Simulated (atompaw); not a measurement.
## PBEsol PAW (atompaw) dataset for Cm (Z = 96), scalar-relativistic all-electron reference.

```json
{
  "Element": "curium",
  "Generator": "atompaw 4.2.0.5",
  "Type": "PAW",
  "Functional": "PBEsol",
  "Relativity": "scalar-relativistic",
  "Frozen core": "[Xe] 4f14 5d10",
  "Valence charge": "18",
  "Reference configuration": "5f7 6s2 6p6 6d1 7s1.5 7p0.5",
  "Partial waves": "6s (bound): rc 1.50 bohr; 7s (bound): rc 1.85 bohr; 6p (bound): rc 2.70 bohr; 7p (bound): rc 2.70 bohr; 6d (bound): rc 2.45 bohr; 6d channel at 2.85 Ry: rc 2.45 bohr; 5f (bound): rc 2.70 bohr; 5f channel at 3.95 Ry: rc 1.45 bohr",
  "Local potential": "bessel scheme, radius 2.40 bohr",
  "Core correction": "smooth core density matched at 1.70 bohr",
  "Augmentation charge": "sinc compensation charge, radius 2.00 bohr; PAW radius 2.70 bohr; waves and projectors: custom polynom vanderbiltortho"
}
```

(1) Estimate the cutoffs (Ry, on a coarse ladder) from which the occupation-weighted sum of valence levels, in a spherical-Bessel basis at the reference potential, stays within 10 and 1 mRy of its value at 400 Ry.

(2) What does a ghost test show?

(3) Is the overlap operator S = 1 + Σ q|β⟩⟨β| positive definite (Bessel basis up to 400 Ry)?

(4) Which valence shell sets the plane-wave cutoff?

## Answers

(1) 30 Ry and 50 Ry.

(2) No extra level below or beside the all-electron valence levels (s, p, d, f tested).

(3) Yes: its lowest eigenvalue is 0.19 (s channel).

(4) 6s: its level needs 45 Ry to come within 1 mRy, against 25 Ry for 5f.

Run time: the atompaw run behind this took 20 s (wall time) on one thread (processor not recorded).
